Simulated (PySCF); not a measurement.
PySCF was given this input:
```python
from pyscf import gto, scf, dft

mol = gto.M(
    atom='''
C    -0.02097005    0.18801536    0.95068298
C     0.00630951    0.22182388   -0.35025560
F    -0.03482227   -0.77428364    1.82927975
F     0.01570563    1.33880864   -1.05329788
F     0.02889033   -0.83775117   -1.17626680
''',
    basis='6-311g**',
    spin=1,
    verbose=4,
)

mf = dft.UKS(mol)
mf.xc = 'tpss'
mf.kernel()
```

**Question.** What does this run give for the nuclear repulsion energy, total energy, number of basis functions, dipole moment?

**Answer.** 
* **nuclear repulsion energy**: 161.7741 Eh
* **total energy**: -375.732815 Ha
* **number of basis functions**: 90
* **dipole moment**: 0.46 D

These values belong to the state on which the SCF converged, which isn't shown to be the lowest.
